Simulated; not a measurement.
Isolated molecules relaxed with PBE0-D4/def2-TZVP; ΔE leaves out vibrations. CCSD(T)/CBS is the MP2 limit (def2-TZVPP, def2-QZVPP) plus CCSD(T) − MP2 in def2-TZVPP, frozen cores. This one scheme is used for every species. Functionals use def2-TZVPP. HSE06 is defined as in plane-wave codes. Each species was taken in one conformer, which may not be the lowest.

Reaction (ligand exchange at the Si–O bond): `CC[SiH2]O` + NH₃ → `CC[SiH2]N` + H₂O

| level | ΔE (kcal/mol) |
| --- | --- |
| PBE-D4 | 10.1 |
| HSE06-D4 | 10.0 |
| ωB97X-V | 10.8 |
| PBE0 | 10.2 |
| MP2/def2-SVP | 10.4 |
| HF/def2-TZVPP | 12.2 |
| CCSD(T)/def2-TZVPP | 10.7 |
| HF/CBS(def2) | 12.1 |

What does CCSD(T)/CBS give? (Best estimate.)

Computed: +10.2 kcal/mol. The listed levels differ from it by -0.1, -0.2, 0.6, 0.0, 0.2, 2.0, 0.5, 1.9 kcal/mol.

Largest T1 diagnostic among the species: 0.010.

In def2-TZVPP, CCSD(T) changes the Hartree–Fock value by −1.4 kcal/mol (the triples alone add −0.1 kcal/mol) and MP2 changes it by −1.6 kcal/mol. Leaving LDA and LC-ωPBE aside and taking each functional with its dispersion term where it has one, the values, not all of them listed here, spread over 2.0 kcal/mol, from revPBE-D4 to B97M-V.

CCSD(T)/CBS has its own doubt, a few kJ/mol and more with outer-core shells, so smaller differences from it don't rank the levels.

Wall times of runs on species here (3 to 13 atoms): LC-wPBE/def2-TZVPP single point, 0.75 s on 2 threads; PBE0-D4/def2-TZVP vibrational analysis (4 runs), 0.8 s to 2.2 min each on 2 to 4 threads. They ran on various AMD EPYC, Arm Neoverse and Intel Xeon processors (where recorded). Some hosts were shared, and the program was a development build.
